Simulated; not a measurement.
Predict a relaxed structure of B₄C⁺, charge 1, doublet, at PBE0-D4/def2-SVP.


Cartesian coordinates in Å:
```
B -1.126 -0.928 -0.572
B 1.141 0.304 0.164
B 0.112 1.310 0.853
B 0.469 -0.910 -0.610
C -0.596 0.225 0.165
```
Point group C2v (tolerance 0.1 Å). This is one stationary point.

The charge 1 doublet is spin-contaminated (final ⟨S²⟩ up to 0.92, 0.75 for a pure state). The structure comes from a short search, and lower isomers may exist.

Time and hardware: the PBE0-D4/def2-SVP relaxation behind this (5 atoms in its input) took 6 s of wall time on 4 threads of Arm Neoverse V2. The host was shared, and the program was a development build.
